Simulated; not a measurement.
Species: O II. Configuration: [He] 2s2 2p3 (the NIST ground configuration).

Method: non-relativistic Kohn-Sham, PBE, spin-polarised, spherical densities, point nucleus; open shells are filled with parallel spins first; computed with a radial shooting solver on a logarithmic mesh with Libxc functionals.

Energy parts (hartree):
part                      energy
total                  -74.49827
kinetic                 74.33344
electron-nucleus      -172.77011
Hartree                 31.94994
exchange-correlation    -8.01153

Orbitals (lengths in bohr, moments of r in powers of bohr):
orbital  occ.  eigenvalue (hartree)    <r^2>
1s up       1             -19.58567  0.05409
1s down     1             -19.50562  0.05366
2s up       1              -1.52584    1.382
2s down     1              -1.30966    1.495
2p up       3              -0.96905    1.497
2p down     0              -0.75736    1.764

The highest occupied level is 2p up at -26.369 eV. The electron density at the nucleus is 314.5 e/bohr^3. Virial ratio -V/T = 2.00222. The spin density at the nucleus is -0.0469 e/bohr^3 (1s -0.7237, 2s 0.6768), a Fermi contact field of -2.46 T. Spin moment in Bohr magnetons: 3.

Time and hardware: the calculation behind this took 0.07 s (wall time) on one thread (processor not recorded).
